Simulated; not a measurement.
CH₇NSiZn (`C[N]([SiH3])[ZnH]`), relaxed with RKS PBE-D4/def2-SVP from a rough embedded geometry. The force threshold is 0.03 eV/Å; the program also tests the step.

Total charge 0; spin multiplicity 1.

Start:

```xyz
11

C     1.250   -0.466   -0.165
N     0.441    0.706   -0.092
Si   -0.847    0.394    1.077
Zn   -0.579    1.113   -2.199
H     1.782   -0.685    0.766
H     2.120   -0.262   -0.937
H     0.724   -1.369   -0.537
H    -1.675   -0.818    0.665
H    -0.252    0.084    2.458
H    -1.729    1.558    1.230
H    -1.234   -0.255   -2.267
```

Task: How much energy does the relaxation release, and in how many steps? (Estimate.)

Result: the program gave: 2.74 eV, in 20 steps.

Task: Which bonds change most? (Estimate.)

Result: The calculation gave: N2–Zn4 from 2.377 to 1.840 Å; C1–H6 from 1.181 to 1.111 Å; Si3–H10 from 1.469 to 1.512 Å; C1–N2 from 1.426 to 1.460 Å.

Task: Give the relaxed structure. (An estimate is asked.)

Result: the program gave:
```xyz
11

C     1.318   -0.683   -0.187
N     0.060    0.054   -0.267
Si   -0.927    0.232    1.155
Zn   -0.596    0.775   -1.827
H     2.003   -0.271    0.592
H     1.881   -0.649   -1.144
H     1.172   -1.764    0.055
H    -1.416   -1.079    1.734
H    -0.230    0.961    2.284
H    -2.129    1.040    0.724
H    -1.134    1.382   -3.119
```
